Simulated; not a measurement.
All-electron atom: the protactinium ion Pa+ in [Rn] 5f2 7s2.

Calculated with a radial shooting solver on a logarithmic mesh with Libxc functionals: scalar-relativistic Kohn-Sham, exchange-only PBE, spin-polarised, spherical densities, finite nucleus; open shells are filled with parallel spins first (spin-orbit coupling, left out, can overturn this in heavy ions); Fermi nuclear charge, rms radius 5.6995 fm.

Energy parts (eV):
part                   energy
total              -739736.72
kinetic             865176.72
electron-nucleus  -1867824.89
Hartree             275337.11
exchange            -12425.67

Orbitals (lengths in bohr, moments of r in powers of bohr):
orbital,occ.,eigenvalue (eV),<r^2>
1s up,1,-112896.2,0.0002701
1s down,1,-112896.2,0.0002701
2s up,1,-21028.10,0.004041
2s down,1,-21028.10,0.004041
2p up,3,-17548.14,0.003591
2p down,3,-17548.14,0.003591
3s up,1,-5293.232,0.02588
3s down,1,-5293.078,0.02588
3p up,3,-4323.856,0.02763
3p down,3,-4323.696,0.02762
3d up,5,-3465.554,0.02299
3d down,5,-3465.432,0.02299
4s up,1,-1342.681,0.1199
4s down,1,-1342.576,0.1199
4p up,3,-1025.689,0.1396
4p down,3,-1025.602,0.1396
4d up,5,-700.8583,0.1527
4d down,5,-700.7645,0.1527
4f up,7,-354.7615,0.1539
4f down,7,-354.6100,0.1539
5s up,1,-300.3696,0.5206
5s down,1,-299.8052,0.5196
5p up,3,-203.1848,0.6629
5p down,3,-202.3996,0.6610
5d up,5,-99.5502,0.9366
5d down,5,-98.4919,0.9329
5f up,2,-8.8970,3.014
5f down,0,-7.7107,3.207
6s up,1,-52.3297,2.534
6s down,1,-51.0138,2.550
6p up,3,-28.9530,3.841
6p down,3,-27.8724,3.903
6d up,0,-8.0093,10.17
6d down,0,-7.4898,10.86
7s up,1,-9.1509,16.20
7s down,1,-8.8788,16.76
7p up,0,-5.2810,29.52
7p down,0,-5.1610,30.62

The highest occupied level is 7s down at -8.879 eV. The electron density at the nucleus is 6.298e+06 e/bohr^3 (large components only). Summed over all electrons, <r^2> = 86.90 bohr^2, which gives a Langevin (diamagnetic) susceptibility term of -68.8 x 10^-6 cm^3/mol. For comparison, the ionisation energy in NIST's Atomic Spectra Database is 11.9 eV (semi-empirical). In exact Kohn-Sham theory the highest level is minus the ionisation energy, but local and semilocal functionals leave it too shallow, through self-interaction and a potential that decays too fast; potentials with the right tail come closer. The spin density at the nucleus is 0.58 e/bohr^3 (1s 0.04, 2s -0.34, 3s -3.39, 4s 3.30, 5s -17.61, 6s 10.18, 7s 8.40). Spin moment in Bohr magnetons: 2. The density falls to 0.001 e/bohr^3 at r = 5.06 bohr.

Run time: the run behind this took 0.33 s of wall time on one thread (processor not recorded).
